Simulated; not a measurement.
Reactions of FGeH7Si2 (`F[SiH2][GeH2][SiH3]`).

Program: an electronic-structure code. Geometries: PBE0-D4/def2-TZVP. ΔE: electronic, gas phase. CBS: MP2 limit from def2 TZ/QZ plus the TZ coupled-cluster correction, frozen cores. This one scheme is used for every species, atoms too. Open shells (•) are unrestricted, without spin–orbit coupling. Spin–orbit coupling would lower the free atoms: a little for F. For Ge outer-core shells are correlated without core-valence functions, so the limit isn't a true one: a few kJ/mol of doubt a bond, and 10 to 20 or more in all where bonds break to atoms. Scalar relativity is left out up to krypton. One conformer a species, not always the lowest.

Order these by ΔE at CCSD(T)/CBS, lowest first. (An estimate is asked.)
A. `F[SiH2][GeH2][SiH3]` + `O[SiH3]` → `[SiH3][O][GeH2][SiH3]` + `F[SiH3]`
B. `F[SiH2][GeH2][SiH3]` + `[SiH3][SiH2][SiH3]` → `[SiH3][SiH2][SiH2][SiH2][GeH2][SiH3]` + H–F
C. `F[SiH2][GeH2][SiH3]` → F• + `[SiH2][GeH2][SiH3]`•
D. `F[SiH2][GeH2][SiH3]` + `[BH2][GeH2][OH]` → `[BH2][GeH2][O][SiH2]F` + `[SiH3][GeH3]`
E. `F[SiH2][GeH2][SiH3]` + HCl → `[SiH3][GeH2][Cl]` + `F[SiH3]`
F. `F[SiH2][GeH2][SiH3]` + `OCCO` → `OCCO[SiH3]` + `F[SiH2][GeH3]`
G. `F[SiH2][GeH2][SiH3]` + CH₃OH → `CO[SiH2]F` + `[SiH3][GeH3]`

D (-115.0 kJ/mol), G (-100.5 kJ/mol), F (-64.5 kJ/mol), E (-53.7 kJ/mol), A (-17.1 kJ/mol), B (+95.7 kJ/mol), C (+629.5 kJ/mol).

Largest T1 diagnostic: 0.013, for `[SiH3][SiH2][SiH2][SiH2][GeH2][SiH3]`.

Wall times of runs on species here (2 to 20 atoms): PBE0-D4/def2-TZVP relaxation (18 runs), 0.65 to 39 s each on 2 to 4 threads, plus one NVIDIA H100 GPU for one of the runs; PBE0-D4/def2-TZVP vibrational analysis (12 runs), 1.2 s to 3.4 min each on 2 to 4 threads. They ran on various AMD EPYC, Arm Neoverse and Intel Xeon processors (where recorded). Some hosts and some GPUs were shared, and the program was a development build.
